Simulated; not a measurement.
All-electron atom: Ra in [Rn] 7s1 6d1 (not the ground configuration). All-electron calculation, scalar-relativistic Kohn-Sham, PBE, spin-unpolarised, spherical densities, finite nucleus; Fermi nuclear charge, rms radius 5.7211 fm. Program: a radial shooting solver on a logarithmic mesh with Libxc functionals.

Radial electron density D(r) = 4 pi r^2 rho(r):

r (bohr),D(r) (e/bohr)
0.001096,19.84
0.001286,24.52
0.001509,30.13
0.001785,37.12
0.002095,44.89
0.002458,53.76
0.002908,64.18
0.003413,74.95
0.004037,86.74
0.004738,97.87
0.00556,108.1
0.006577,117.1
0.007718,122.9
0.009057,125.4
0.01071,124.2
0.01257,120.1
0.01487,114.6
0.01745,111.0
0.02048,111.8
0.02423,119.8
0.02843,134.2
0.03363,152.5
0.03947,166.4
0.04632,170.4
0.05479,161.7
0.0643,146.4
0.07546,135.3
0.08926,138.0
0.1047,152.1
0.1239,162.5
0.1454,153.1
0.1706,126.4
0.2019,101.0
0.2369,97.40
0.278,108.9
0.3288,113.3
0.3859,96.49
0.4565,67.09
0.5357,45.64
0.6286,36.55
0.7436,32.95
0.8727,27.67
1.032,19.76
1.211,13.33
1.422,9.536
1.682,7.370
1.973,5.662
2.316,3.899
2.74,2.309
3.215,1.318
3.803,0.7774
4.463,0.5275
5.237,0.3683
6.195,0.2288
7.27,0.1242
8.532,0.05710
10.09,0.02106
11.84,0.006792
14.01,0.001692
16.44,0.0003660

D(r) has 4 maxima, at r = 0.00935, 0.0452, 0.126, 0.313 bohr, and minima at 0.0185, 0.0798, 0.224 bohr, inside which lie 1.85, 10.90, 30.09 electrons.

Run time: the run behind this took 0.24 s of wall time on one thread (processor not recorded).
